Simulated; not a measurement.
The same substitution along the group B, Ga, In.

Calculated with an electronic-structure code (gas phase, PBE0-D4/def2-TZVP geometries, no zero-point term in ΔE). CBS: MP2 limit from def2 TZ/QZ plus the TZ coupled-cluster correction, frozen cores. Functionals use def2-TZVPP. def2 core potentials past Kr. For Ga, In, Se, Sn outer-core shells are correlated without core-valence functions, which leaves a few kJ/mol of doubt a bond. Scalar relativity is left out up to krypton. Each species was taken in one conformer, which may not be the lowest.

```
                                                                       reaction  CCSD(T)/CBS(def2) (eV)
               `CB(F)[SeH]` + `C[O][SnH2][SeH]` → `C[O][SnH2][Se]C` + `FB[SeH]`                    0.63
`[CH3][Ga]([F])[SeH]` + `C[O][SnH2][SeH]` → `C[O][SnH2][Se]C` + `[F][GaH][SeH]`                       ?
`[CH3][In]([F])[SeH]` + `C[O][SnH2][SeH]` → `C[O][SnH2][Se]C` + `[F][InH][SeH]`                    0.46
```

(1) Fill in the missing values. (An estimate is asked.)

Largest T1 diagnostic: 0.014, for `[F][InH][SeH]`.

## Answers

(1) The calculation gave: `[CH3][Ga]([F])[SeH]` + `C[O][SnH2][SeH]` → `C[O][SnH2][Se]C` + `[F][GaH][SeH]`: +0.57 eV.

Wall-clock times of runs on species here: PBE0-D4/def2-TZVP vibrational analysis (7 runs), 41 s to 7.6 min each. They ran on 2 to 4 threads of AMD EPYC 7R13 (where recorded), plus one NVIDIA H100 GPU for one of the runs. Some shared hosts and GPUs; development build.
